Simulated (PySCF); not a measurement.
Core-level binding energies of B(NH2tBu)H3

Compound: B(NH2tBu)H3, C4H14BN.
Bonds: B1–N2, N2–C3, C3–C4, C3–C5, C3–C6. Hydrogens: H18, H19, H20 on B1; H7, H8 on N2; H9, H10, H11 on C4; H12, H13, H14 on C5; H15, H16, H17 on C6.

Method: PySCF 2.14.0, delta-SCF UKS SCAN, pcX-2 on the ionised atom, pcseg-1 elsewhere, spin-free X2C. Each binding energy is the total energy of the core-ionised species, with the hole localised on one atom, minus that of the ground state; both are solved self-consistently, so orbital relaxation is included.

Task: List the computed XPS lines with their assignment.

Result: 
| atom(s) | bonded to | level | binding energy (eV) | above the level's lowest (eV) | count |
| --- | --- | --- | --- | --- | --- |
| N2 | C, 2 H and B | N 1s | 406.93 | 0.00 | 1 |
| C3 | N and 3 C | C 1s | 292.23 | +0.99 | 1 |
| C4/C5/C6 | C and 3 H | C 1s | 291.24 | 0.00 | 3 |
| B1 | N and 3 H | B 1s | 193.44 | 0.00 | 1 |

Lowest listed C 1s: C4/C5/C6, bonded to C and 3 H. Highest, 0.99 eV above it: C3, bonded to N and 3 C.

Task: Which photon wavelength matches the B 1s of B1 threshold?

Result: λ = hc/E = 12398.42 eV Å / 193.44 eV = 64.094 Å.

Task: Which effective nuclear charge Zeff reproduces each element's mean 1s value in the hydrogen-like formula E = 13.606 eV × Zeff²?

Result: B (Z = 5): mean 193.4 eV, Zeff = 3.77, Z − Zeff = 1.23; C (Z = 6): mean 291.5 eV, Zeff = 4.63, Z − Zeff = 1.37; N (Z = 7): mean 406.9 eV, Zeff = 5.47, Z − Zeff = 1.53. Means run over the listed sites, weighted by atom count.

Topologically equivalent atoms share the value of their first member; where this conformer doesn't relate them by symmetry, their own values could differ. Geometry: PBE0-D3(BJ)/def2-SVP; no solvent, vibrations or thermal averaging.

On one thread, AMD EPYC (x86_64), no GPU, shared host, this took 2.0 min wall and 0.68 GiB of memory at its peak.
